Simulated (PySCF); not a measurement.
C$_{5}$H$_{12}$Be, singlet, at a GFN2-xTB geometry (such geometries of metal compounds can be far from the true shape), atoms displaced at random by about 0.08 Å a coordinate.

PySCF was given this input:
```python
from pyscf import gto, scf

mol = gto.M(
    atom='''
Be    0.60890488    1.10314703   -0.24321607
C     1.59446577    2.44896807   -0.52691214
H     2.56948244    2.52901810   -0.26077499
H     1.20432397    3.40477628    0.00029186
H     1.57622569    2.87597091   -1.59869805
C    -0.36376550   -0.38613901    0.12152536
C    -1.77646853   -0.09056339    0.13993212
C    -0.00864896   -1.34931240   -1.02958111
C     0.25118490   -1.12841380    1.43628390
H    -2.26594972   -1.02164983    0.33894775
H    -2.18112658    0.22811040   -0.63493400
H    -2.03664124    0.57041506    0.97654784
H    -0.45512856   -1.15950103   -2.05008371
H     0.99199250   -1.74324672   -1.11750426
H    -0.56560458   -2.28203495   -0.93868641
H     1.16923482   -1.26910175    1.37644832
H    -0.01209408   -0.25035120    2.24285979
H    -0.35058903   -1.99966766    1.58843140
''',
    basis='sto-3g',
    verbose=4,
)

mf = scf.RHF(mol)
mf.kernel()
g = mf.nuc_grad_method()
grad = g.kernel()
```

Problem. Give the total energy at the level HF/STO-3G, gradient in PySCF.

Solution. -208.3328 Eh

Problem. Predict the HOMO-LUMO gap from HF/STO-3G, gradient.

Solution. 14.82 eV

Problem. Give the nuclear repulsion energy at the level HF/STO-3G, gradient.

Solution. 209.4706 Eh

Problem. What is the computed HOMO energy (HF/STO-3G, gradient)?

Solution. -8.04 eV

Problem. Estimate the number of basis functions that HF/STO-3G, gradient returns for this input.

Solution. 42

Problem. Predict the Mulliken (on the basis functions themselves) charges in atom order from HF/STO-3G, gradient.

Solution. Be1 0.29, C2 -0.30, H3 0.07, H4 0.04, H5 0.04, C6 -0.03, C7 -0.24, C8 -0.19, C9 -0.20, H10 0.06, H11 0.09, H12 0.06, H13 0.04, H14 0.05, H15 0.04, H16 0.08, H17 0.03, H18 0.06
